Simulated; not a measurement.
Reaction (redistribution): `[SiH3][Se][GaH2]` + `FC(F)C[SiH3]` → `[SiH3]C[Se][SiH3]` + `F[CH](F)[GaH2]`

Isolated molecules relaxed with PBE0-D4/def2-TZVP; ΔE leaves out vibrations. CCSD(T)/CBS is the MP2 limit (def2-TZVPP, def2-QZVPP) plus CCSD(T) − MP2 in def2-TZVPP, frozen cores. Functionals use def2-TZVPP. B3LYP here is the variant with VWN-RPA as its local correlation; programs differ in this. For Ga, Se outer-core shells are correlated without core-valence functions, which leaves a few kJ/mol of doubt a bond. Scalar relativity is left out up to krypton. Each species was taken in one conformer, which may not be the lowest.

| level | ΔE (kJ/mol) |
| --- | --- |
| B3LYP-D4 | 186.0 |
| PBE | 185.9 |
| B3LYP | 189.7 |
| HF/def2-TZVPP | 213.6 |
| MP2/def2-TZVPP | 196.6 |
| SCS-MP2/def2-TZVPP | 192.8 |
| CCSD/def2-TZVPP | 196.1 |
| MP2/def2-QZVPP | 196.2 |

Problem. What does CCSD(T)/CBS give? (Estimate.)

Solution. The program gave: +194.1 kJ/mol. The listed levels differ from it by -8.1, -8.2, -4.4, 19.5, 2.5, -1.3, 2.0, 2.1 kJ/mol.

Largest T1 diagnostic among the species: 0.013.

The D4 term adds −3.8 kJ/mol with B3LYP and −2.1 kJ/mol with PBE0; it sums over pairs of atoms, weighted by their polarisabilities, and B3LYP, whose exchange is more repulsive, gets the larger term. In def2-TZVPP, CCSD(T) changes the Hartree–Fock value by −19.7 kJ/mol (the triples alone add −2.1 kJ/mol) and MP2 changes it by −17.1 kJ/mol. From PBE to PBE0 (25 % exact exchange), in def2-TZVPP and without D4, ΔE moves by +11.5 kJ/mol.

CCSD(T)/CBS has its own doubt, a few kJ/mol and more with outer-core shells, so smaller differences from it don't rank the levels.

Wall times of runs on species here (7 to 12 atoms): PBE0-D4/def2-TZVPP single point (4 runs), 2.1 to 4.4 s each; MP2/def2-QZVPP single point (4 runs), 15 to 32 s each; PBE0-D4/def2-TZVP relaxation (4 runs), 21 to 85 s each; PBE0-D4/def2-TZVP vibrational analysis (3 runs), 91 s to 2.1 min each. They ran on 2 to 4 threads of various AMD EPYC, Arm Neoverse and Intel Xeon processors. The hosts were shared, and the program was a development build.
